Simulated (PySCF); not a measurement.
Identify the compound

An unknown has the formula C4H4F5N. Its calculated NMR data are:

¹H NMR (400 MHz, computed): δ 11.46 (br s, 1H), 8.34 (m, 1H), 3.25 (m, 2H).

¹³C{¹H} NMR (computed): δ 168.9 (CH), 128.6 (C), 123.2 (C), 49.1 (CH2).

[PySCF 2.14.0 with density-fitted response routines: coordinates at the GFN2-xTB level; GIAO PBE0/pcSseg-1 shieldings; no relativistic terms; one conformer; no solvent; rapidly exchanging positions averaged]

Chemical shifts δ = σref − σ; ¹H (σ = 31.72 ppm) and ¹³C (σ = 186.93 ppm) against TMS, all at this level.

Task: Propose a structure and justify it.

Result: 
Rings plus π bonds: 1 (no ring in the answer). 4 carbon signals for 4 carbons: no two carbons are equivalent. Carbon types of the structure: 2 × C, 1 × CH, 1 × CH2, leaving 1 H on heteroatoms. δC 168.9: C=N carbon. δC 128.6: CF3 carbon; 3 electronegative neighbours deshield it. δC 123.2: fully substituted sp3 carbon bonded to 2 F; 2 electronegative neighbours deshield it. δC 49.1: sp3 CH2; saturated and bonded to C and H only. δH 11.46: hydrogen on an imine nitrogen; exchangeable, gas-phase position. δH 8.34: hydrogen on a C=N carbon. δH 3.25: hydrogen on an sp3 CH2.

These data were computed for `[H]/N=C/CC(F)(F)C(F)(F)F`.

The shifts were computed for this structure.

OH and NH positions are those of a molecule without intermolecular hydrogen bonds; in solution they move with solvent, concentration and temperature, and exchange usually removes their couplings. Splittings by ¹⁹F in the carbon and heteronuclear signals aren't shown, as no couplings were computed. Shifts are as computed. Against solution values, carbons near 30 ppm lie about +3 ppm off and those near 130 ppm about +5 ppm. Of 1211 compounds with measured shifts, 218 miss one by over three times the rms of a fit or turn the order of signals round; such compounds aren't used in these exercises. Multiplicities follow the n + 1 count of equivalent neighbours, as no J values were calculated; m marks all less simple cases, F and P coupling included.

The PBE0/pcSseg-1 NMR shielding run behind this (14 atoms in its input) took 27 s of wall time on one thread (processor not recorded).
